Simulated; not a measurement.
`FB(Cl)CCl` and `FB(Cl)[SeH]` differ in one atom or group.

PBE0-D4/def2-TZVP geometries, multiplicity 1. Each molecule was computed in one conformer, which needn't be the lowest.

Scalar relativity is left out up to krypton.

```csv
property,`FB(Cl)CCl`
LUMO energy (ωB97M-V/def2-TZVPP) / eV,0.75
size of the dipole moment (ωB97M-V/def2-TZVPP) / D,1.79
HOMO energy (PBE0/def2-TZVPP) / eV,-8.64
HOMO–LUMO gap (ωB97M-V/def2-TZVPP) / eV,11.66
HOMO energy (B3LYP/def2-TZVPP) / eV,-8.39
LUMO energy (B3LYP/def2-TZVPP) / eV,-1.57
```

**Question.** Give the same properties after the change, and the shifts. (Estimate.)

**Answer.** Computed: 
```json
{"property": "LUMO energy (ωB97M-V/def2-TZVPP) / eV", "`FB(Cl)[SeH]`": "1.30", "shift": "0.55"}
{"property": "size of the dipole moment (ωB97M-V/def2-TZVPP) / D", "`FB(Cl)[SeH]`": "1.11", "shift": "-0.68"}
{"property": "HOMO energy (PBE0/def2-TZVPP) / eV", "`FB(Cl)[SeH]`": "-7.85", "shift": "0.79"}
{"property": "HOMO–LUMO gap (ωB97M-V/def2-TZVPP) / eV", "`FB(Cl)[SeH]`": "11.27", "shift": "-0.39"}
{"property": "HOMO energy (B3LYP/def2-TZVPP) / eV", "`FB(Cl)[SeH]`": "-7.60", "shift": "0.79"}
{"property": "LUMO energy (B3LYP/def2-TZVPP) / eV", "`FB(Cl)[SeH]`": "-0.99", "shift": "0.58"}
```

With PBE0 the HOMO rises by 0.79 eV and the LUMO rises by 0.55 eV, so the gap narrows by about 0.24 eV. PBE moves the HOMO by 0.53 eV and ωB97M-V by 0.93 eV. The zero-point energy changes by -53.3 kJ/mol with -6 modes. Dipoles are sizes alone; their direction can turn.

B3LYP here is the variant with VWN-RPA as its local correlation; programs differ in this.

Spin–orbit coupling is left out; it splits and shifts lone-pair levels of the heavy atoms by tenths of an eV.

Positive LUMOs are unbound, so they and the gaps depend on the basis.

Wall-clock times of runs on species here (5 to 7 atoms): PBE0-D4/def2-TZVPP single point (2 runs), 2.4 to 8.1 s each; B97M-V/def2-TZVPP single point (2 runs), 5.5 to 13 s each; wB97M-V/def2-TZVPP single point (2 runs), 7.5 to 18 s each; PBE0-D4/def2-TZVP relaxation (2 runs), 19 to 40 s each; PBE0-D4/def2-TZVP vibrational analysis (2 runs), 62 s to 2.5 min each. They ran on 2 threads of AMD EPYC 7R13 or Arm Neoverse V1. The hosts were shared with other jobs. The program was a development build.
